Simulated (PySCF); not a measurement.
**Where the electron goes**

Species: C5H10F3P.
Cartesian coordinates in Å at the PBE0-D3(BJ)/def2-SVP level; atoms count from 1:
```
atom  x, y, z in Å
C1     2.926    0.597   -0.068
C2     2.041   -0.353   -0.861
P3     0.340    0.338   -1.182
C4    -0.429   -0.017    0.485
C5    -1.870    0.443    0.652
C6    -2.872   -0.351   -0.144
F7    -2.717   -0.181   -1.463
F8    -2.769   -1.664    0.098
F9    -4.121    0.015    0.159
H10    3.943    0.190    0.049
H11    3.011    1.575   -0.568
H12    2.532    0.779    0.944
H13    2.482   -0.540   -1.854
H14    1.968   -1.333   -0.360
H15   -0.170   -0.799   -1.875
H16    0.185    0.537    1.213
H17   -0.340   -1.084    0.742
H18   -2.178    0.358    1.706
H19   -1.992    1.498    0.360
```

Theory: TDDFT PBE0/def2-SVPD, vertical, gas phase, core orbitals frozen in the response (PySCF 2.14.0, density-fitted response routines).

Frontier orbitals with the atoms that hold most of them (Löwdin shares over 4%, at most four atoms; ? is withheld):

```tsv
orbital	ε (eV)	atoms
HOMO-3	-10.13	C1 25%, C2 20%, H11 13%, H14 10%
HOMO-2	-9.39	P3 24%, H15 19%, C4 14%, C2 9%
HOMO-1	-9.05	?
HOMO	-6.91	?
LUMO	0.35	P3 17%, C1 11%, C4 11%, H15 9%
LUMO+1	0.55	P3 20%, C2 11%, C5 9%, C4 8%
LUMO+2	1.09	C1 16%, P3 12%, H12 11%, H15 10%
```

Q: Which atoms hold the HOMO, and with what shares?

A: P3 (bonded to 2 C and H) 62%; C2 (bonded to C, P and 2 H) 12%; C4 (bonded to C, P and 2 H) 11%; H15 (bonded to P) 7%. By element: phosphorus 62%, carbon 23% or more, hydrogen 7% or more.

Q: Which atoms hold the HOMO-1, and with what shares?

A: C2 (bonded to C, P and 2 H) 24%; P3 (bonded to 2 C and H) 21%; C4 (bonded to C, P and 2 H) 13%; C1 (bonded to C and 3 H) 11%. By element: carbon 48% or more, phosphorus 21%.

Q: The HOMO–LUMO gap is 7.26 eV. Where does the response calculation put the lowest singlet, and from which orbitals?

A: S1 is at 6.20 eV (f = 0.039), 1.06 eV below the gap, made of HOMO→LUMO (92%). Without the coupling terms of the response equations the lowest excitation would equal the gap.

Q: One configuration dominates each of S1 and S2. Which, and how do the shares of the two leading atoms of either orbital change from the occupied to the empty one?

A: 
- S1 (6.20 eV, f 0.039), HOMO→LUMO (92%): P3 62% → 17%, C2 12% → at most 9%, C1 at most 7% → 11%
- S2 (6.36 eV, f 0.084), HOMO→LUMO+1 (90%): P3 62% → 20%, C2 12% → 11%

One conformer stands for the species.

The TDDFT PBE0/def2-SVPD run behind this (19 atoms in its input) took 2.3 min of wall time on one thread of Intel Xeon Platinum 8559C, with a peak memory of 1.2 GiB. The host was shared with other jobs, which can slow a run.
